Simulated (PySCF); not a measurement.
Isomers of C4H10ClNSi2, mass 163.004 u with the commonest isotopes. Method: PBE0/pcSseg-1 in PySCF (dipole) on a GFN2-xTB geometry, gas phase. One conformer each, none proved a minimum here; rigid rotors.

Question: Order these by radius of gyration √(Σ m r²/M), largest first.
A. `[CH3:1][Si@@H:2]([CH2:3][C:4]#[N:5])[SiH2:6][CH2:7][Cl:8]` with C1–Si2–C3–C4 75°, C1–Si2–Si6–C7 -143°, Si2–Si6–C7–Cl8 -53°
B. `[N:1]#[C:2][CH2:3][C@@H:4]([SiH3:5])[SiH2:6][CH2:7][Cl:8]` with C2–C3–C4–Si5 -63°, C3–C4–Si6–C7 175°, C4–Si6–C7–Cl8 -55°
C. `[N:1]#[C:2][CH2:3][Si@@H:4]([Cl:5])[CH2:6][CH2:7][SiH3:8]` with C2–C3–Si4–Cl5 -72°, C3–Si4–C6–C7 -174°, Si4–C6–C7–Si8 179°
D. `[N:1]#[C:2][CH2:3][C@@H:4]([CH2:5][Cl:6])[SiH2:7][SiH3:8]` with C2–C3–C4–C5 -63°, C3–C4–C5–Cl6 179°, C3–C4–Si7–Si8 158°

Answer: C (2.594 Å), B (2.440 Å), D (2.375 Å), A (2.281 Å).

Question: Order these by dipole moment, smallest first.
A. `[N:1]#[C:2][CH2:3][C@@H:4]([CH2:5][Cl:6])[SiH2:7][SiH3:8]` with C2–C3–C4–C5 -63°, C3–C4–C5–Cl6 179°, C3–C4–Si7–Si8 158°
B. `[N:1]#[C:2][CH2:3][C@@H:4]([SiH3:5])[SiH2:6][CH2:7][Cl:8]` with C2–C3–C4–Si5 -63°, C3–C4–Si6–C7 175°, C4–Si6–C7–Cl8 -55°
C. `[N:1]#[C:2][CH2:3][Si@@H:4]([Cl:5])[CH2:6][CH2:7][SiH3:8]` with C2–C3–Si4–Cl5 -72°, C3–Si4–C6–C7 -174°, Si4–C6–C7–Si8 179°
D. `[CH3:1][Si@@H:2]([CH2:3][C:4]#[N:5])[SiH2:6][CH2:7][Cl:8]` with C1–Si2–C3–C4 75°, C1–Si2–Si6–C7 -143°, Si2–Si6–C7–Cl8 -53°

Answer: B (2.10 D), D (3.04 D), A (3.50 D), C (4.14 D).

Question: Order these by rotational constant C, smallest first.
A. `[N:1]#[C:2][CH2:3][C@@H:4]([CH2:5][Cl:6])[SiH2:7][SiH3:8]` with C2–C3–C4–C5 -63°, C3–C4–C5–Cl6 179°, C3–C4–Si7–Si8 158°
B. `[N:1]#[C:2][CH2:3][C@@H:4]([SiH3:5])[SiH2:6][CH2:7][Cl:8]` with C2–C3–C4–Si5 -63°, C3–C4–Si6–C7 175°, C4–Si6–C7–Cl8 -55°
C. `[N:1]#[C:2][CH2:3][Si@@H:4]([Cl:5])[CH2:6][CH2:7][SiH3:8]` with C2–C3–Si4–Cl5 -72°, C3–Si4–C6–C7 -174°, Si4–C6–C7–Si8 179°
D. `[CH3:1][Si@@H:2]([CH2:3][C:4]#[N:5])[SiH2:6][CH2:7][Cl:8]` with C1–Si2–C3–C4 75°, C1–Si2–Si6–C7 -143°, Si2–Si6–C7–Cl8 -53°

Answer: C (496.8 MHz), B (563.3 MHz), A (587.2 MHz), D (695.8 MHz).

| SMILES | point group | Ia (u·Å²) | Ib (u·Å²) | Ic (u·Å²) | κ | μa (D) | μb (D) | μc (D) |
| --- | --- | --- | --- | --- | --- | --- | --- | --- |
| N#CC[C@@H](CCl)[SiH2][SiH3] | C1 | 318.61 | 658.96 | 860.69 | -0.64 | 0.57 | 0.29 | 3.44 |
| N#CC[C@@H]([SiH3])[SiH2]CCl | C1 | 255.12 | 788.47 | 897.23 | -0.89 | 1.65 | 0.45 | 1.22 |
| N#CC[Si@@H](Cl)CC[SiH3] | C1 | 341.92 | 835.30 | 1017.26 | -0.78 | 0.82 | 1.64 | 3.71 |
| C[Si@@H](CC#N)[SiH2]CCl | C1 | 364.20 | 605.73 | 726.30 | -0.60 | 1.10 | 2.50 | 1.33 |

Cost: 4 timed runs behind this (PBE0/pcSseg-1 NMR shielding; inputs of 18 atoms) took 57 to 93 s of wall time each, on one thread of various AMD EPYC and Arm Neoverse processors. The hosts were shared, so the times are rough.
